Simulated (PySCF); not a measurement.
Two-component Hartree-Fock for Ac⁶⁸⁺ (actinium, charge +68)

Start: [Ar] 3d3; 3d3/2 filled at m_j = -1/2, +1/2, +3/2. Calculated with PySCF 2.14 in an even-tempered Gaussian basis (15 s from 24 bohr⁻², ratio 2.8; 13 p from 31 bohr⁻², ratio 2.8; 8 d from 31 bohr⁻², ratio 2.8; 3 f from 99 bohr⁻², ratio 3): generalised Hartree-Fock with the X2C-1e Hamiltonian and a Gaussian nucleus; one run each with spin-orbit coupling (SO) switched off, then screened by Boettger's factors.

| spinor shell | electrons | ε, spin-free (eV) | ε, screened SO (eV) | weight of nominal j (screened SO) | rms radius, screened SO (bohr) |
| --- | --- | --- | --- | --- | --- |
| 1s1/2 | 2 | -112734.6 | -112662.9 | 1.000 | 0.0161 |
| 2s1/2 | 2 | -25169.4 | -25142.4 | 1.000 | 0.0645 |
| 2p1/2 | 2 | -22019.0 | -24436.2 | 1.000 | 0.0542 |
| 2p3/2 | 4 | -22019.0 | -21122.2 | 1.000 | 0.0631 |
| 3s1/2 | 2 | -9645.5 | -9636.8 | 1.000 | 0.160 |
| 3p1/2 | 2 | -8724.8 | -9361.7 | 1.000 | 0.151 |
| 3p3/2 | 4 | -8724.8 | -8481.1 | 1.000 | 0.167 |
| 3d3/2 | 3 | -8045.1 | -8135.8 | 1.000 | 0.142 |

| quantity | spin-free | screened SO |
| --- | --- | --- |
| E (hartree) | -20592.75513 | -20667.91945 |
| M_J | 3/2 | 3/2 |
| ⟨J²⟩ | 6.750 | 3.753 |
| ⟨L²⟩ | 12.000 | 7.522 |
| ⟨S²⟩ | 3.750 | 2.119 |

Each row is a mean over spinors that exchange with the open shell spreads, by up to 32.516 eV (3p1/2).

Breit and QED terms are absent; they matter most for the inner s and p1/2 levels.

Densities and radii are taken from the X2C orbitals without a picture-change correction, which distorts them close to the nucleus.

Without spin-orbit coupling the j labels of p, d and f shells carry no meaning; the spin-free column gives the mean over the occupied spinors of each nl shell, and its ⟨J²⟩ belongs to a mixture of degenerate components.

Cost: of two timed runs behind this, the shorter took 5.4 s of wall time and the longer 14 s, on one thread of Arm Neoverse V1. The hosts were shared, so the times are rough. Work shared with other runs, such as the integrals, isn't counted.
